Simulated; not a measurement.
Reactions of C2H7B2Cl (`BB(C)CCl`).

Computed with an electronic-structure code on PBE0-D4/def2-TZVP structures; ΔE is electronic, products minus reactants. CCSD(T)/CBS is the MP2 limit (def2-TZVPP, def2-QZVPP) plus CCSD(T) − MP2 in def2-TZVPP, frozen cores. This one scheme is used for every species, atoms too. DFT in def2-TZVPP. Open shells (•) are unrestricted, without spin–orbit coupling. Spin–orbit coupling would lower the free atoms: a little for B, C, Cl. For Br outer-core shells are correlated without core-valence functions, so the limit isn't a true one: a few kJ/mol of doubt a bond, and 10 to 20 or more in all where bonds break to atoms. Scalar relativity is left out up to krypton. One conformer a species, not always the lowest. Close contacts that the SMILES don't draw, and that count in the energies: Cl···B 2.32 Å in `CB([SiH3])CCl`.

```
                                           reaction  PBE0-D4 (eV)  B2PLYP (eV)  ωB97M-V (eV)  CCSD(T)/CBS(def2) (eV)
              `BB(C)CCl` → 2 B• + 2 C• + Cl• + 7 H•         45.63        44.80         45.43                   44.95
  `BB(C)CCl` + `OB(Cl)Cl` → `BB(C)Cl` + `OB(Cl)CCl`         -0.26        -0.28         -0.26                   -0.28
               `BB(C)CCl` + HCl → `BB(C)Cl` + `CCl`         -0.93        -0.99         -0.92                   -0.93
                `BB(C)CCl` + CH₄ → `CB(C)CCl` + BH₃          0.03        -0.04         -0.05                   -0.06
                  `BB(C)CCl` + BH₃ → `BCCl` + `BBC`         -0.03        -0.03          0.00                    0.03
                 `BB(C)CCl` + HBr → `ClCBr` + `BBC`          0.78         0.73          0.80                    0.78
                `BB(C)CCl` + H₂O → `BB(C)O` + `CCl`         -1.16        -1.29         -1.20                   -1.17
`BB(C)CCl` + `NC[SiH2]S` → `BC[SiH2]S` + `CB(N)CCl`         -2.62        -2.69         -2.68                   -2.67
          `BB(C)CCl` + SiH₄ → `CB([SiH3])CCl` + BH₃          0.15         0.19          0.17                    0.12
             `BB(C)CCl` + CH₃OH → `BB(C)OC` + `CCl`         -1.23        -1.33         -1.27                   -1.27
```

Largest T1 diagnostic: 0.014, for B•.

Wall-clock times of runs on species here (2 to 13 atoms): PBE0-D4/def2-TZVPP single point (22 runs), 0.2 to 7 s each; B97M-V/def2-TZVPP single point (17 runs), 0.55 to 16 s each; wB97M-V/def2-TZVPP single point (22 runs), 0.55 to 25 s each; PBE0-D4/def2-TZVP relaxation (22 runs), 0.65 to 86 s each; MP2/def2-QZVPP single point (13 runs), 4.7 to 52 s each; PBE0-D4/def2-TZVP vibrational analysis (17 runs), 0.8 s to 3.5 min each. They ran on 2 to 4 threads of various AMD EPYC, Arm Neoverse and Intel Xeon processors (where recorded). Some hosts were shared, so the times are rough. The program was a development build.
